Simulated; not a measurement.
Consider the homolysis of the I–Si bond: `C[SiH](C)I` → I• + `C[SiH]C`•.

Isolated molecules relaxed with PBE0-D4/def2-TZVP; ΔE leaves out vibrations. CCSD(T)/CBS adds triple-zeta CCSD(T) − MP2 to the extrapolated MP2 energy (def2 sets, frozen cores). DFT in def2-TZVPP. No spin–orbit coupling; open shells (•) take unrestricted orbitals. Spin–orbit coupling would lower the free atoms: strongly for I. def2 core potentials past Kr. For I outer-core shells are correlated without core-valence functions, so the limit isn't a true one: a few kJ/mol of doubt a bond, and 10 to 20 or more in all where bonds break to atoms.

```
             level  ΔE (kcal/mol)
      CAM-B3LYP-D4           83.0
CCSD(T)/def2-TZVPP           85.0
```

(1) What does CCSD(T)/CBS give? (Estimate.)

Largest T1 diagnostic among the species: 0.011.

Results:

(1) The calculation gave: +90.6 kcal/mol. The listed levels differ from it by -7.6, -5.6 kcal/mol.

Leaving LDA and LC-ωPBE aside and taking each functional with its dispersion term where it has one, the values, not all of them listed here, spread over 5.8 kcal/mol, from BLYP-D4 to PBE-QIDH. LDA lies +14.1 kcal/mol from PBE without D4, its usual overbinding. From BLYP to BHLYP (50 % exact exchange), in def2-TZVPP and without D4, ΔE moves by +2.0 kcal/mol.

CCSD(T)/CBS has its own doubt, a few kJ/mol and more with outer-core shells, so smaller differences from it don't rank the levels.

Wall times of runs on species here (10 to 11 atoms): BLYP-D4/def2-TZVPP single point (2 runs), 2.3 to 3.4 s each; CAM-B3LYP-D4/def2-TZVPP single point (2 runs), 4.1 to 6 s each; PBE0-D4/def2-TZVP relaxation (2 runs), 21 to 25 s each; CCSD(T)/def2-TZVPP single point (2 runs), 3.8 to 11 min each. They ran on 2 to 4 threads of Arm Neoverse V2 (where recorded). Some hosts were shared with other jobs. The program was a development build.
